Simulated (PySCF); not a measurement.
A GIAO shielding run with PySCF 2.14 (density fitting, non-relativistic, gas phase) on `CS(=O)(=O)C[SiH2]C#C[SiH3]`, C$_{4}$H$_{10}$O$_{2}$SSi$_{2}$:

```
$ OMP_NUM_THREADS=1 python probes_run.py task.json out

{"job": {"kind": "nmr", "xc": "PBE0", "basis": "pcSseg-1"}, "charge": 0, "multiplicity": 1}
C     -3.623421     0.004600    -1.094865
S     -2.447066     0.823580     0.027447
O     -2.323434     2.196562    -0.382713
O     -2.871455     0.572165     1.378555
C     -0.885827     0.007028    -0.240263
Si     0.299979     0.900850     0.955074
C      1.928094     0.057610     0.677539
C      3.006325    -0.472115     0.520499
Si     4.653113    -1.283409     0.277998
H     -3.676813    -1.042637    -0.827776
H     -4.585964     0.479853    -0.954706
H     -3.277731     0.142306    -2.111048
H     -1.027528    -1.041769    -0.010924
H     -0.630262     0.134183    -1.284906
H      0.409775     2.308932     0.573093
H     -0.135434     0.676509     2.333808
H      5.062169    -1.872493     1.554575
H      4.511060    -2.322677    -0.745557
H      5.604615    -0.259827    -0.158875
```

Hardware: 1 thread of an Arm Neoverse N1, shared host. The job also computes population analyses, field gradients.

Question: How large is the calculation?

Answer: 94 electrons, 224 basis functions and 1233 auxiliary functions.

Question: How long does it take, and how much memory does it need?

Answer: 90 s of wall time, with 15 SCF cycles and 5 response iterations; peak memory 1 GiB. Times on a shared host scatter by some tens of per cent.
